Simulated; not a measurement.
Results of a calculation; reference values are marked as such.
Pa3+, 88 electrons, occupied as [Rn] 5f1 6d1 (not the ground configuration).

Level of theory: Dirac Kohn-Sham, PBE, spin-unpolarised, spherical densities, point nucleus; open shells are shared between the two j in proportion to 2j + 1 (a radial shooting solver on a logarithmic mesh with Libxc functionals).

Energy parts (eV):
total: -742886.00
kinetic: 906376.42
electron-nucleus: -1911791.17
Hartree: 275271.06
exchange-correlation: -12742.31

Orbitals (lengths in bohr, moments of r in powers of bohr; <r^-3> diverges for s and p1/2; r(90%) holds 90 % of the orbital's charge):
| orbital | occ. | eigenvalue (eV) | <r> | <r^2> | r(90%) | <r^-3> | small-component weight |
|---|---|---|---|---|---|---|---|
| 1s1/2 | 2 | -112820.8 | 0.01386 | 0.0002695 | 0.0256 | - | 1.24e-01 |
| 2s1/2 | 2 | -21003.65 | 0.05744 | 0.003980 | 0.0908 | - | 2.93e-02 |
| 2p1/2 | 2 | -20241.34 | 0.04660 | 0.002751 | 0.0788 | - | 2.94e-02 |
| 2p3/2 | 4 | -16613.80 | 0.05670 | 0.003918 | 0.0922 | 33950 | 2.49e-02 |
| 3s1/2 | 2 | -5301.530 | 0.1495 | 0.02575 | 0.221 | - | 1.00e-02 |
| 3p1/2 | 2 | -4956.402 | 0.1406 | 0.02317 | 0.213 | - | 9.97e-03 |
| 3p3/2 | 4 | -4122.999 | 0.1588 | 0.02932 | 0.238 | 8381 | 8.66e-03 |
| 3d3/2 | 4 | -3576.584 | 0.1370 | 0.02203 | 0.213 | 1489 | 8.56e-03 |
| 3d5/2 | 6 | -3406.634 | 0.1424 | 0.02367 | 0.220 | 1153 | 8.23e-03 |
| 4s1/2 | 2 | -1360.849 | 0.3256 | 0.1198 | 0.466 | - | 3.62e-03 |
| 4p1/2 | 2 | -1206.118 | 0.3242 | 0.1198 | 0.470 | - | 3.51e-03 |
| 4p3/2 | 4 | -990.0734 | 0.3605 | 0.1476 | 0.521 | 2196 | 3.01e-03 |
| 4d3/2 | 4 | -743.6615 | 0.3579 | 0.1476 | 0.531 | 364.8 | 2.80e-03 |
| 4d5/2 | 6 | -703.8348 | 0.3688 | 0.1566 | 0.546 | 275.1 | 2.68e-03 |
| 4f5/2 | 6 | -380.3776 | 0.3596 | 0.1518 | 0.559 | 67.25 | 2.34e-03 |
| 4f7/2 | 8 | -370.1102 | 0.3651 | 0.1563 | 0.567 | 63.03 | 2.29e-03 |
| 5s1/2 | 2 | -320.5445 | 0.6822 | 0.5203 | 0.963 | - | 1.15e-03 |
| 5p1/2 | 2 | -261.1328 | 0.7111 | 0.5678 | 1.01 | - | 1.05e-03 |
| 5p3/2 | 4 | -210.7735 | 0.7897 | 0.6998 | 1.12 | 510.2 | 8.84e-04 |
| 5d3/2 | 4 | -123.9466 | 0.8881 | 0.8955 | 1.29 | 69.59 | 6.96e-04 |
| 5d5/2 | 6 | -116.4789 | 0.9160 | 0.9526 | 1.33 | 51.82 | 6.60e-04 |
| 5f5/2 | 0.428571 | -27.8863 | 1.409 | 2.385 | 2.23 | 5.691 | 2.98e-04 |
| 5f7/2 | 0.571429 | -27.0633 | 1.439 | 2.490 | 2.28 | 5.229 | 2.87e-04 |
| 6s1/2 | 2 | -70.6583 | 1.489 | 2.471 | 2.11 | - | 2.87e-04 |
| 6p1/2 | 2 | -53.1937 | 1.650 | 3.047 | 2.36 | - | 2.33e-04 |
| 6p3/2 | 4 | -44.3373 | 1.853 | 3.837 | 2.64 | 87.79 | 1.86e-04 |
| 6d3/2 | 0.4 | -23.7623 | 2.481 | 6.954 | 3.63 | 7.984 | 1.03e-04 |
| 6d5/2 | 0.6 | -22.9122 | 2.561 | 7.404 | 3.74 | 5.917 | 9.74e-05 |

The highest occupied level is 6d5/2 at -22.912 eV. Summed over all electrons, <r^2> = 55.56 bohr^2, which gives a Langevin (diamagnetic) susceptibility term of -44 x 10^-6 cm^3/mol.

The calculation behind this took 0.18 s of wall time on one thread (processor not recorded).
